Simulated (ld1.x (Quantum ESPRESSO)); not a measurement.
## Logarithmic derivatives: Tm (Z = 69), TM

ld1.x (Quantum ESPRESSO) 7.5 input, shortened:

```
&input
   title='Tm', zed=69., rel=1, dft='PZ', iswitch=3,
   config='[Xe] 4f12.5 5d0.5 6s2 6p0'
 /
 &inputp
   pseudotype=2, tm=.true., lloc=0,
   nlcc=.true., new_core_ps=.true.
 /
4
6P  2  1   0.00   0.00  3.55  3.55  0.0
5D  3  2   0.50   0.00  2.35  2.35  0.0
4F  4  3  12.50   0.00  1.10  1.10  0.0
6S  1  0   2.00   0.00  3.25  3.25  0.0
 &test
   configts(1)='4f12.5 5d0.5 6s2 6p0'
 /
```

The phase is arctan(r·u′/u) with u = r·R(r), unwrapped; energies in Ry, scanned from -2 to 5 Ry. A pole is an energy at which the radial function vanishes at the test radius. The pseudo phase is shifted by a multiple of π to meet the all-electron one at the reference energy, and phase errors are pseudo minus all-electron; the curves can meet again beyond the range given. Levels narrower than the energy grid can be missing from the lists of poles.

Question: For each channel, where are the poles, and over which energies does the pseudopotential scatter like the atom?

Answer:

```tsv
channel	radius (bohr)	reference energy (Ry)	poles, all-electron	poles, pseudo	unbroken range about the reference energy with phases within 0.05 rad	phase error 1 Ry above the reference energy (rad)
s	3.85	-0.32	0.43, 4.40	0.40, 3.15	below 1.2	-0.013
p	3.85	-0.10	1.24	1.09, 4.52	below 1.4	-0.028
d	3.85	-0.12	0.14, 2.81	0.15, 3.31	below 0.8	+0.075
f	3.85	-0.48	2.02	2.69	below 0.4	+0.083
```

Phases in the p channel:

| E (Ry) | all-electron | pseudo |
| --- | --- | --- |
| -2.00 | 1.400 | 1.370 |
| -1.76 | 1.366 | 1.354 |
| -1.52 | 1.342 | 1.334 |
| -1.28 | 1.315 | 1.308 |
| -1.04 | 1.278 | 1.272 |
| -0.80 | 1.224 | 1.218 |
| -0.56 | 1.133 | 1.129 |
| -0.32 | 0.951 | 0.949 |
| -0.08 | 0.465 | 0.465 |
| 0.16 | -0.589 | -0.604 |
| 0.40 | -1.166 | -1.187 |
| 0.64 | -1.376 | -1.399 |
| 0.88 | -1.480 | -1.507 |
| 1.12 | -1.545 | -1.579 |
| 1.36 | -1.594 | -1.640 |
| 1.60 | -1.636 | -1.702 |
| 1.84 | -1.678 | -1.783 |
| 2.08 | -1.726 | -1.923 |
| 2.32 | -1.790 | -2.288 |
| 2.56 | -1.892 | -3.466 |
| 2.80 | -2.103 | -4.225 |
| 3.04 | -2.725 | -4.445 |
| 3.28 | -3.842 | -4.543 |
| 3.52 | -4.292 | -4.599 |
| 3.76 | -4.457 | -4.637 |
| 4.00 | -4.540 | -4.665 |
| 4.24 | -4.591 | -4.689 |
| 4.48 | -4.627 | -4.709 |
| 4.72 | -4.653 | -4.728 |
| 4.96 | -4.675 | -4.746 |

The calculation behind this took 3.6 s of wall time on one thread (processor not recorded).
